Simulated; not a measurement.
Reactions of CH$_{3}$FGeO (`C[O][Ge][F]`).

Isolated molecules relaxed with PBE0-D4/def2-TZVP; ΔE leaves out vibrations. CCSD(T)/CBS adds triple-zeta CCSD(T) − MP2 to the extrapolated MP2 energy (def2 sets, frozen cores). This one scheme is used for every species, atoms too. DFT in def2-TZVPP. No spin–orbit coupling; open shells (•) take unrestricted orbitals. Spin–orbit coupling would lower the free atoms: a little for C, F, O; clearly for Ge. Bonds to Ge are less sure, by a few kJ/mol each and by 10 to 20 or more in all where they break to atoms, as the def2 sets lack core-valence functions. Scalar relativity is left out up to krypton. One conformer a species, not always the lowest.

```
                                                                       reaction  B2PLYP (kJ/mol)  HF/CBS(def2) (kJ/mol)  PBE0-D4 (kJ/mol)
                                      `C[O][Ge][F]` → C• + F• + Ge• + 3 H• + O•             2594                   1823              2597
                                        `C[O][Ge][F]` + H₂ → `[F][GeH]` + CH₃OH              114                     83               106
                                   `C[O][Ge][F]` + CH₃SH → `C[O][Ge][S]C` + H–F               41                     61                24
                                     `C[O][Ge][F]` + H–F → `[F][Ge][F]` + CH₃OH              -24                    -37               -22
`C[O][Ge][F]` + `[NH2][Al]([NH2])[OH]` → `C[O][Al]([NH2])[NH2]` + `[OH][Ge][F]`                7                      1                 5
                                    `C[O][Ge][F]` + NH₃ → `C[O][Ge][NH2]` + H–F               69                     74                61
                                     `C[O][Ge][F]` + H₂S → `C[O][Ge][SH]` + H–F               43                     58                27
```

(1) Give the CCSD(T)/CBS values in the same order. (An estimate is asked.)

Largest T1 diagnostic: 0.015, for `C[O][Ge][F]`.

## Answers

(1) The calculation gave: 2626, 114, 28, -17, 8, 59, 32 kJ/mol.

Wall-clock times of runs on species here (2 to 12 atoms): PBE0-D4/def2-TZVPP single point (15 runs), 0.05 to 3.1 s each on 2 to 4 threads; CCSD(T)/def2-TZVPP single point (15 runs), 0.1 s to 3.7 min each on 2 to 4 threads, plus one NVIDIA H100 GPU for one of the runs; PBE0-D4/def2-TZVP relaxation (15 runs), 0.15 to 83 s each on 2 to 4 threads; PBE0-D4/def2-TZVP vibrational analysis (15 runs), 0.15 s to 2.9 min each on 2 to 4 threads. They ran on various AMD EPYC, Arm Neoverse and Intel Xeon processors (where recorded). Some hosts and some GPUs were shared, and the program was a development build.
